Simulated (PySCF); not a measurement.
B(F)(Cl)2(NH3) (BCl2FH3N), SMILES FB(Cl)Cl.N (of its parts, which are bonded in the computed structure), neutral, multiplicity 1. Geometry: TPSSh-D3(BJ)/def2-SVP.

All values below come from TPSSh-D3(BJ)/def2-SVP (PySCF).

Harmonic wavenumbers (cm⁻¹): 142, 209, 229, 299, 342, 373, 514, 689, 737, 860, 972, 1198, 1334, 1610, 1620, 3412, 3532, 3547. Rotational constants (GHz): 3.496, 2.233, 1.933; symmetry number 1.

Q: Work out the zero-point energy and the ideal-gas rigid-rotor harmonic-oscillator thermochemistry at 298.15 K and 1 atm.

A: ZPE = ½ Σ hcν = ½ × 21618 cm⁻¹ = 129.30 kJ/mol. H − E(el) = 148.19 kJ/mol. Entropy in J/(mol K): translation 168.22, rotation 114.88, vibration 50.05, total 333.15. G − E(el) = 48.86 kJ/mol. Cp = 94.19 J/(mol K). Modes under 150 cm⁻¹ make the vibrational entropy uncertain.
